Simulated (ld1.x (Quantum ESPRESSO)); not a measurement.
# Gd: ultrasoft pseudisation with PBE, scalar-relativistic reference atom.

The input file (ld1.x (Quantum ESPRESSO) 7.5):

```
&input
   title='Gd', zed=64., rel=1, dft='PBE', iswitch=3,
   config='[Xe] 4f7 5d1 6s0 6p0',
   nld=4, rlderiv=2.85, eminld=-7.0, emaxld=5.0, deld=0.02
 /
 &inputp
   pseudotype=3, tm=.true., lloc=-2, rcloc=1.60,
   nlcc=.true., rcore=0.75,
   which_augfun='PSQ', rmatch_augfun_nc=.true.,
   file_pseudopw='Gd.UPF', file_wfcaegen='ae.wfc', file_wfcncgen='nc.wfc', file_beta='beta', file_chi='chi', file_wfcusgen='us.wfc'
 /
8
5S  1  0   2.00   0.00  1.70  2.00  0.0
6S  2  0   0.00   0.00  1.70  2.00  0.0
5P  2  1   6.00   0.00  2.00  2.05  0.0
6P  3  1   0.00   0.00  2.00  2.05  0.0
5D  3  2   1.00   0.00  2.10  2.60  0.0
5D  3  2   0.00   0.80  2.10  2.60  0.0
4F  4  3   7.00   0.00  0.80  0.85  0.0
4F  4  3   0.00  -1.30  0.80  0.85  0.0
 &test
   configts(1)='4f7 5s2 5p6 5d1 6s0 6p0'
 /
```

Command:

```bash
ld1.x < Gd.in > Gd.out
```

Output (shortened: banner, matrices, multipoles, cross overlaps and the repeated all-electron block are left out):

```
Program LD1 v.7.5
     --------------------------- All-electron run ----------------------------

     Gd
     scalar relativistic calculation

     atomic number is 64.00
     dft =PBE   lsd =0 sic =0 latt =0  beta=0.20 tr2=1.0E-14
     Exchange-correlation= PBE
                           (   1   4   3   4   0   0   0)
     mesh =1263 r(mesh) = 101.10069 a.u. xmin = -7.00 dx = 0.01250
     1 Ry =  13.60569312 eV, c = 137.03599908

     n l     nl                  e(Ry)          e(Ha)          e(eV)
     1 0     1S 1( 2.00)     -3683.6673     -1841.8337    -50118.8474
     2 0     2S 1( 2.00)      -609.0674      -304.5337     -8286.7842
     2 1     2P 1( 6.00)      -542.0786      -271.0393     -7375.3549
     3 0     3S 1( 2.00)      -135.8137       -67.9068     -1847.8389
     3 1     3P 1( 6.00)      -115.0647       -57.5323     -1565.5350
     4 0     4S 1( 2.00)       -28.1663       -14.0832      -383.2220
     4 1     4P 1( 6.00)       -21.3278       -10.6639      -290.1790
     3 2     3D 1(10.00)       -87.6898       -43.8449     -1193.0808
     5 0     5S 1( 2.00)        -4.6684        -2.3342       -63.5166
     5 1     5P 1( 6.00)        -3.0122        -1.5061       -40.9827
     4 2     4D 1(10.00)       -11.8703        -5.9352      -161.5041
     4 3     4F 1( 7.00)        -1.6511        -0.8256       -22.4650
     5 2     5D 1( 1.00)        -1.1156        -0.5578       -15.1780
     6 0     6S 1( 0.00)        -1.1049        -0.5525       -15.0332
     6 1     6P 1( 0.00)        -0.7888        -0.3944       -10.7318

     final scf error:  1.6E-15 reached in  25 iterations

     Etot =  -22540.869868 Ry,  -11270.434934 Ha, -306684.158152 eV

     Ekin =   24206.552856 Ry,   12103.276428 Ha,  329346.929726 eV
     Encl =  -54924.356272 Ry,  -27462.178136 Ha, -747283.936421 eV
     Eh   =    8673.355706 Ry,    4336.677853 Ha,  118007.016083 eV
     Exc  =    -496.422158 Ry,    -248.211079 Ha,   -6754.167541 eV

     normalization and overlap integrals

     s(1S/1S) =  1.000000  <r> =   0.0219  <r2> =    0.0007  r(max) =   0.0140
     s(2S/2S) =  1.000000  <r> =   0.0933  <r2> =    0.0103  r(max) =   0.0794
     s(2P/2P) =  1.000000  <r> =   0.0824  <r2> =    0.0083  r(max) =   0.0642
     s(3S/3S) =  1.000000  <r> =   0.2444  <r2> =    0.0682  r(max) =   0.2239
     s(3P/3P) =  1.000000  <r> =   0.2430  <r2> =    0.0684  r(max) =   0.2212
     s(4S/4S) =  1.000000  <r> =   0.5528  <r2> =    0.3448  r(max) =   0.5174
     s(4P/4P) =  1.000000  <r> =   0.5851  <r2> =    0.3893  r(max) =   0.5372
     s(3D/3D) =  1.000000  <r> =   0.2212  <r2> =    0.0575  r(max) =   0.1811
     s(5S/5S) =  1.000000  <r> =   1.3311  <r2> =    1.9917  r(max) =   1.1956
     s(5P/5P) =  1.000000  <r> =   1.5514  <r2> =    2.7275  r(max) =   1.3547
     s(4D/4D) =  1.000000  <r> =   0.6359  <r2> =    0.4690  r(max) =   0.5577
     s(4F/4F) =  1.000000  <r> =   0.8611  <r2> =    0.9696  r(max) =   0.5647
     s(5D/5D) =  1.000000  <r> =   2.3682  <r2> =    6.5538  r(max) =   1.8750
     s(6S/6S) =  1.000000  <r> =   3.3998  <r2> =   12.9078  r(max) =   3.0530
     s(6P/6P) =  1.000000  <r> =   4.1512  <r2> =   19.2454  r(max) =   3.7758

     ------------------------ End of All-electron run ------------------------

     --------------------- Generating US pseudopotential ---------------------

      Generating local potential from pseudized AE potential:
      Matching radius rcloc =   1.6000
      Enforcing V''(0)=0 (lloc=-2)

      Local pseudo, rcloc= 1.594 Estimated cut-off energy=    12.40 Ry

      Computing core charge for nlcc:

       r > 0.75 : true rho core
       r < 0.75 : rho core = a sin(br)/r    a=  55.88  b=   3.43

      Integrated core pseudo-charge :  17.12
      Wfc-us  5S rcutus= 1.996  Estimated cut-off energy=    13.62 Ry
      Wfc-us  6S rcutus= 1.996  Estimated cut-off energy=    27.06 Ry
      Wfc-us  5P rcutus= 2.046  Estimated cut-off energy=    19.74 Ry
      Wfc-us  6P rcutus= 2.046  Estimated cut-off energy=    33.42 Ry
      Wfc-us  5D rcutus= 2.628  Estimated cut-off energy=    16.68 Ry
      Wfc-us  5D rcutus= 2.628  Estimated cut-off energy=    29.50 Ry
      Wfc-us  4F rcutus= 0.853  Estimated cut-off energy=   213.94 Ry
      Wfc-us  4F rcutus= 0.853  Estimated cut-off energy=   215.32 Ry

     Q pseudized with Bessel functions
     Expected ecutrho=     922.1323 due to l1=  3   l2=  3

     ------------------- End of pseudopotential generation -------------------

     Computing logarithmic derivative in   2.85019
     Computing logarithmic derivative in   2.85019
     Computing the partial wave expansion
     R is outside the sphere for l=    0 j= 0.00
     R is outside the sphere for l=    0 j= 0.00
     R is outside the sphere for l=    1 j= 0.00
     R is outside the sphere for l=    1 j= 0.00
     R is outside the sphere for l=    2 j= 0.00
     R is outside the sphere for l=    2 j= 0.00
     R is outside the sphere for l=    3 j= 0.00
     R is outside the sphere for l=    3 j= 0.00

     ---------------------- Testing the pseudopotential ----------------------

     Gd
     scalar relativistic calculation

     atomic number is 64.00   valence charge is 18.00
     dft =PBE   lsd =0 sic =0 latt =0  beta=0.20 tr2=1.0E-14
     mesh =1263 r(mesh) = 101.10069 xmin = -7.00 dx = 0.01250

     n l     nl             e AE (Ry)        e PS (Ry)    De AE-PS (Ry)
     4 3     4F   1( 7.00)       -1.65115       -1.65115        0.00000
     1 0     5S   1( 2.00)       -4.66838       -4.66838       -0.00000
     2 1     5P   1( 6.00)       -3.01217       -3.01217        0.00000
     3 2     5D   1( 1.00)       -1.11556       -1.11556        0.00000
     2 0     6S   1( 0.00)       -1.10492       -1.10492       -0.00000
     3 1     6P   1( 0.00)       -0.78877       -0.78877       -0.00000

     eps = 3.7E-15  iter =  4

     Etot =  -22540.869868 Ry,  -11270.434934 Ha, -306684.158152 eV
     Etotps =  -271.933414 Ry,    -135.966707 Ha,   -3699.842577 eV

     Ekin =     170.112809 Ry,      85.056404 Ha,    2314.502675 eV
     Encl =    -460.379563 Ry,    -230.189782 Ha,   -6263.783059 eV
     Ehrt =     187.167591 Ry,      93.583795 Ha,    2546.544800 eV
     Ecxc =     -82.345019 Ry,     -41.172510 Ha,   -1120.361065 eV
     (Ecc =     -48.637760 Ry,     -24.318880 Ha,    -661.750440 eV)
     Epseu=     -86.489230 Ry,     -43.244615 Ha,   -1176.745928 eV

     ---------------------- End of pseudopotential test ----------------------
```

The ghost test of this file was not conclusive. Its overlap operator is not positive definite in a basis up to 400 Ry (lowest eigenvalue d -0.01), so the file is unfit for use: the generalised eigenproblem breaks down once the basis is large enough, and its test numbers describe a broken file.

Generation and configuration tests took about 1.6 s on one core of a shared server CPU.
